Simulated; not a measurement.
Consider the substitution at a C–Si bond: `N/C=C/[SiH2]Cl` + NH₃ → `N/C=C\N` + `[SiH3]Cl`.

Gas-phase electronic energies from the program, PBE0-D4/def2-TZVP geometries. CBS: MP2 limit from def2 TZ/QZ plus the TZ coupled-cluster correction, frozen cores. This one scheme is used for every species. Double bonds are as drawn, so ΔE can hold a change between cis and trans. DFT in def2-TZVPP. B3LYP here is the variant with VWN-RPA as its local correlation; programs differ in this. One conformer a species, not always the lowest.

`N/C=C/[SiH2]Cl`:

```xyz
11

N    -1.074    1.843    0.643
C    -0.684    0.667    0.084
C     0.531    0.094    0.172
Si    0.888   -1.458   -0.706
Cl    1.176   -3.048    0.595
H    -2.051    2.062    0.695
H    -0.483    2.276    1.331
H    -1.462    0.198   -0.515
H     1.295    0.576    0.780
H     2.133   -1.406   -1.511
H    -0.270   -1.805   -1.569
```

NH₃:

Cartesian coordinates in Å:
```
N 0.081 0.083 0.257
H -0.919 0.181 0.129
H 0.529 0.625 -0.471
H 0.309 -0.889 0.086
```

`N/C=C\N`:

Cartesian coordinates in Å:
```
N -0.317 -1.474 0.189
C -0.898 -0.219 -0.049
C -0.170 0.892 -0.170
N 1.224 0.899 -0.003
H -0.983 -2.170 0.484
H 0.441 -1.426 0.859
H -1.970 -0.188 -0.187
H -0.652 1.843 -0.352
H 1.659 1.745 -0.335
H 1.667 0.098 -0.437
```

`[SiH3]Cl`:

Cartesian coordinates in Å:
```
Si -0.111 0.012 -0.064
Cl 1.659 -0.187 0.958
H -1.228 -0.115 0.900
H -0.187 -1.056 -1.086
H -0.134 1.346 -0.708
```

```json
{"level": "B3LYP-D4", "ΔE (kJ/mol)": "82.7", "difference from CCSD(T)/CBS": "-1.1"}
{"level": "ωB97X-V", "ΔE (kJ/mol)": "79.5", "difference from CCSD(T)/CBS": "-4.3"}
{"level": "B3LYP", "ΔE (kJ/mol)": "78.2", "difference from CCSD(T)/CBS": "-5.6"}
{"level": "HF/def2-TZVPP", "ΔE (kJ/mol)": "79.4", "difference from CCSD(T)/CBS": "-4.4"}
{"level": "CCSD/def2-TZVPP", "ΔE (kJ/mol)": "80.5", "difference from CCSD(T)/CBS": "-3.3"}
{"level": "CCSD(T)/def2-TZVPP", "ΔE (kJ/mol)": "81.6", "difference from CCSD(T)/CBS": "-2.2"}
{"level": "SCS-MP2/def2-QZVPP", "ΔE (kJ/mol)": "83.8", "difference from CCSD(T)/CBS": "0.0"}
{"level": "HF/CBS(def2)", "ΔE (kJ/mol)": "78.7", "difference from CCSD(T)/CBS": "-5.1"}
{"level": "MP2/CBS(def2)", "ΔE (kJ/mol)": "90.4", "difference from CCSD(T)/CBS": "6.6"}
{"level": "CCSD/CBS(def2)", "ΔE (kJ/mol)": "82.7", "difference from CCSD(T)/CBS": "-1.1"}
{"level": "CCSD(T)/CBS", "ΔE (kJ/mol)": "83.8", "difference from CCSD(T)/CBS": "0"}
```

Largest T1 diagnostic among the species: 0.011.

The D4 term adds +4.5 kJ/mol with B3LYP and +2.8 kJ/mol with PBE0; it sums over pairs of atoms, weighted by their polarisabilities, and B3LYP, whose exchange is more repulsive, gets the larger term.

CCSD(T)/CBS has its own doubt, a few kJ/mol and more with outer-core shells, so smaller differences from it don't rank the levels.

Wall times of runs on species here (4 to 11 atoms): PBE0-D4/def2-TZVPP single point (4 runs), 0.46 to 2.6 s each on 2 to 4 threads; B3LYP-D4/def2-TZVPP single point (4 runs), 0.83 to 4 s each on 2 to 4 threads; PBE0-D4/def2-TZVP relaxation (4 runs), 2.4 to 24 s each on 2 to 4 threads; PBE0-D4/def2-TZVP vibrational analysis (3 runs), 7.5 to 90 s each on 2 threads; CCSD(T)/def2-QZVPP single point (2 runs), 10 to 24 s each on 2 threads; CCSD(T)/def2-TZVPP single point (4 runs), 1.6 s to 2.1 min each on 2 to 4 threads. They ran on various AMD EPYC, Arm Neoverse and Intel Xeon processors (where recorded). Some hosts were shared, and the program was a development build.
